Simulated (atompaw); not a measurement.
**Building the PAW (atompaw) potential for phosphorus (PBE, scalar-relativistic).**

| Item | Value |
| --- | --- |
| Element | phosphorus |
| Generator | atompaw 4.2.0.5 |
| Type | PAW |
| Functional | PBE |
| Relativity | scalar-relativistic |
| Frozen core | [Ne] |
| Valence charge | 5 |
| Reference configuration | 3s2 3p3 |
| Partial waves | 3s (bound): rc 1.80 bohr; 3s channel at 0.9 Ry: rc 2.05 bohr; 3p (bound): rc 2.05 bohr; 3p channel at 0.2 Ry: rc 2.05 bohr |
| Local potential | bessel scheme, radius 1.35 bohr |
| Core correction | smooth core density matched at 1.85 bohr |
| Augmentation charge | sinc compensation charge, radius 1.55 bohr; PAW radius 2.05 bohr; waves and projectors: modrrkj vanderbiltortho |

All-electron outer shells of the reference configuration (PBE, scalar-relativistic, ld1.x):

```
shell  level (eV)  outermost node (bohr)  outermost maximum (bohr)
   2s     -173.99                   0.14                      0.42
   2p     -124.49                      –                      0.36
   3s      -13.97                   0.65                      1.58
   3p       -5.51                   0.64                      1.83
```

Question: Is a potential produced?

Answer: No. atompaw 4.2.0.5 stopped with "atompaw: The overlap operator has at least one negative eigenvalue!": the overlap operator built from these waves and projectors is not positive definite.

Run time: the atompaw run behind this lasted 3.1 s of wall time on one thread (processor not recorded).
